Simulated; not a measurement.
Effect of the nuclear size on the bohrium ion Bh12+, [Rn] 5f9. Calculated with a radial shooting solver on a logarithmic mesh with Libxc functionals: Dirac Kohn-Sham, PBE, spin-unpolarised, spherical densities, finite nucleus; open shells fill j = l - 1/2 first; Fermi nuclear charge, rms radius 5.97 fm. The rms radius is varied about that value; shifts are against it.

rms radius (fm)  total energy shift (eV)  density at nucleus (e/bohr^3)  1s1/2 shift (meV)  2s1/2 shift (meV)  5p1/2 shift (meV)  6s1/2 shift (meV)  6p1/2 shift (meV)  6p3/2 shift (meV)  7s1/2 (empty) shift (meV)
5.2446                              -370                      2.498e+07            -135000             -27100              -70.3               -142              -15.6               9.46                      -47.7
5.5193                              -232                      2.395e+07             -84600             -17000              -44.1              -89.0              -9.77               5.92                      -29.8
5.9733                                 0                      2.245e+07              0.000              0.000              0.000              0.000              0.000              0.000                      0.000
6.1824                               108                      2.182e+07              39400               7890               20.6               41.4               4.56              -2.76                       13.9
7.2098                               647                      1.922e+07             236000              47300                124                248               27.5              -16.5                       83.1

Slopes of the eigenvalues against <r^2> in GHz/fm^2, as finite differences over the two radii next to the reference (eigenvalue slopes, not the field-shift constants of lines): 1s1/2 3860000, 2s1/2 774000, 5p1/2 2010, 6s1/2 4060, 6p1/2 446, 6p3/2 -270, 7s1/2 (empty) 1360.

Timing: 5 timed runs behind this took 0.15 s of wall time each, on one thread (processor not recorded).
